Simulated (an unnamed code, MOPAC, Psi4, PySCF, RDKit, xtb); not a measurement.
Dimer: H2O (SMILES O) (first 3 atoms) with C3H6O (SMILES CC(C)=O); geometry from B3LYP-D3(BJ)/def2-TZVP, rigid monomers moved along the line of their centres of mass till H2···O7 is 2.63 Å.
(charge 0, multiplicity 1):
```xyz
13

O     -0.7171     0.5854     0.4508
H     -0.6253    -0.0665     1.1680
H     -0.5881     0.0952    -0.3662
C      0.5110     1.1224     4.2610
C      0.3502    -0.3669     4.4294
C      0.7077    -0.9439     5.7762
O     -0.0536    -1.0799     3.5321
H      1.4560     1.4595     4.6917
H      0.4434     1.4057     3.2132
H     -0.2870     1.6233     4.8175
H      0.4040    -1.9863     5.8344
H      1.7892    -0.8722     5.9219
H      0.2417    -0.3676     6.5784
```

```csv
level,interaction energy (kcal/mol)
MMFF94,-3.71
UFF,-0.36
GFN-FF,-4.90
PM3,-1.93
PM6,-3.09
PM7,-4.23
GFN1-xTB,-3.45
GFN2-xTB,-3.73
HF/STO-3G (no counterpoise),-1.79
HF/3-21G (no counterpoise),-5.77
HF/6-31G*,-3.70
HF/6-31G* (no counterpoise),-4.65
HF/aug-cc-pVDZ,-3.62
PBE/def2-TZVPPD,-3.80
PBE-D3(BJ)/def2-TZVPPD,-4.31
PBE-D4/def2-TZVPPD,-4.27
BP86/6-31G* (no counterpoise),-4.48
r2SCAN/def2-TZVPPD,-3.95
r2SCAN-D3(BJ)/def2-TZVPPD,-4.20
r2SCAN-D4/def2-TZVPPD,-4.17
B3LYP/3-21G (no counterpoise),-6.17
B3LYP/6-31G*,-3.52
B3LYP/6-31G* (no counterpoise),-5.05
B3LYP/6-311+G** (no counterpoise),-3.89
B3LYP/def2-TZVPPD,-3.44
B3LYP-D3(BJ)/def2-TZVPPD,-4.19
B3LYP-D4/def2-TZVPPD,-4.11
PBE0/def2-TZVPPD,-3.78
PBE0-D3(BJ)/def2-TZVPPD,-4.26
PBE0-D4/def2-TZVPPD,-4.23
M06-2X/6-31G* (no counterpoise),-5.12
wB97X-V/def2-TZVPPD,-4.20
wB97M-V/def2-TZVPPD,-4.08
MP2/6-31G*,-3.62
MP2/6-31G* (no counterpoise),-5.26
MP2/aug-cc-pVDZ,-3.85
SCS-MP2/aug-cc-pVDZ,-3.64
CCSD/aug-cc-pVDZ,-3.82
CCSD(T)/aug-cc-pVDZ,-3.90
SAPT0/jun-cc-pV(D+d)Z,-4.43
```

The rows run from -6.17 (B3LYP/3-21G (no counterpoise)) to -0.36 kcal/mol (UFF). In aug-cc-pVDZ the value moves HF -3.62, MP2 -3.85, CCSD -3.82, CCSD(T) -3.90, a shift of -0.28 from HF to CCSD(T). The dispersion term adds -0.51 in PBE-D3(BJ), -0.48 in PBE-D4, -0.24 in r2SCAN-D3(BJ). The 6 functionals in def2-TZVPPD without D3 or D4 span 0.76, from wB97X-V to B3LYP.

Monomers are frozen at their geometry in the pair; levels with a basis set take the counterpoise correction. Rows marked so take none. RDKit's UFF carries no charges.

Correlated levels freeze the cores. Rows in 3-21G, 6-311+G**, 6-31G*, STO-3G carry no dispersion term and start afresh at each structure (6-31G* with six Cartesian d functions). MP2/6-31G* freezes PySCF's default core. The state that PM3, PM6, PM7 reach isn't checked; PM7 holds dispersion and hydrogen-bond terms.

Run with the unnamed code (Gaussian orbitals); MOPAC for PM3, PM6, PM7 (differences of heats of formation); Psi4 for SAPT; PySCF for 3-21G rows, 6-311+G** rows, 6-31G* rows, STO-3G rows, the dispersion terms; RDKit for the force fields; xtb for the GFN methods.

The unnamed code is a first-principles code.
